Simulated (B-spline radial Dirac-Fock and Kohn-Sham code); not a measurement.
## How the levels of hassium move as electrons are removed

These are calculated numbers from an atomic code on a B-spline grid; the model is relaxed Dirac-Fock hole states (ΔSCF) with Breit and QED corrections and a finite nucleus. Each ion is free and in its tabulated ground configuration. The model has no electron correlation.

Reference: Hs⁹⁶⁺, [Ne] 3s2, with 1s 184149.7 eV. Shifts from it, in eV (a dash: the subshell is empty, belongs to an open shell averaged over j, or its hole state is left out as unreliable):

| ion | configuration | 1s |
| --- | --- | --- |
| Hs⁹⁷⁺ | [Ne] 3s1 | – |
| Hs⁹⁸⁺ | [He] 2s2 2p6 | +724.1 |
| Hs⁹⁹⁺ | [He] 2s2 2p5 | ? |
| Hs¹⁰⁰⁺ | [He] 2s2 2p4 | +2424.5 |
| Hs¹⁰¹⁺ | [He] 2s2 2p3 | +3285.4 |
| Hs¹⁰²⁺ | [He] 2s2 2p2 | +4153.4 |
| Hs¹⁰³⁺ | [He] 2s2 2p1 | +5028.7 |
| Hs¹⁰⁴⁺ | [He] 2s2 | +5911.2 |
| Hs¹⁰⁶⁺ | 1s2 | +7637.5 |
| Hs¹⁰⁷⁺ | 1s1 | +10759.2 |

Task: Give the missing shifts for Hs⁹⁹⁺.

Result: 1s +1570.8 (eV).
